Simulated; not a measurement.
`C[Si](Cl)(Cl)I` → `Cl[Si]Cl` + `CI` at 700 K and 1 bar (silylene formation by 1,1-elimination).

Program: an electronic-structure code. Geometries: PBE0-D4/def2-TZVP. ΔE: electronic, gas phase. CCSD(T)/CBS adds triple-zeta CCSD(T) − MP2 to the extrapolated MP2 energy (def2 sets, frozen cores). This one scheme is used for every species. def2 core potentials past Kr. For I outer-core shells are correlated without core-valence functions, which leaves a few kJ/mol of doubt a bond.

| species | CCSD(T)/CBS energy (Eh) | H − E (kJ/mol) | S (J/(mol·K)) |
| --- | --- | --- | --- |
| `C[Si](Cl)(Cl)I` | -1546.10079 | 182.7 | 485.2 |
| `Cl[Si]Cl` | -1208.69388 | 41.9 | 328.3 |
| `CI` | -337.29646 | 129.8 | 300.5 |

H − E and S are ideal-gas, rigid-rotor, harmonic terms from PBE0-D4/def2-TZVP. 1 Eh = 2625.50 kJ/mol, R = 8.31446 J/(mol·K).

Task: By hand: ΔE, ΔH, ΔS and ΔG.

Result: ΔE = (-1208.69388) + (-337.29646) − (-1546.10079) = 0.11045 Eh = 290.0 kJ/mol. Δ(H − E) = 41.9 + 129.8 − 182.7 = -11.0, so ΔH = 279.0 kJ/mol. ΔS = 328.3 + 300.5 − 485.2 = 143.6 J/(mol·K). ΔG = 279.0 − 700 × (143.6)/1000 = 178.5 kJ/mol.

Task: By hand: the equilibrium constant, and the temperature at which ΔG would vanish if ΔH and ΔS stayed fixed.

Result: log₁₀ K = −ΔG/(RT ln 10) = -13.3. ΔG = 0 at ΔH/ΔS = 1943 K.

The number of gas molecules changes by +1, which sets the sign of ΔS. A doubt of 5 kJ/mol in ΔE shifts log₁₀ K by 0.4 here. These are equilibria of isolated gas molecules and say nothing of rates. Largest T1 diagnostic: 0.013 (customary marks: 0.02 for closed shells, 0.045 for open ones).

Wall times of runs on species here (3 to 8 atoms): PBE0-D4/def2-TZVP relaxation (3 runs), 3.8 to 20 s each; PBE0-D4/def2-TZVP vibrational analysis (3 runs), 7.5 to 96 s each. They ran on 2 to 4 threads of Arm Neoverse V1 or Intel Xeon Platinum 8581C (where recorded). Some hosts were shared, so the times are rough. The program was a development build.
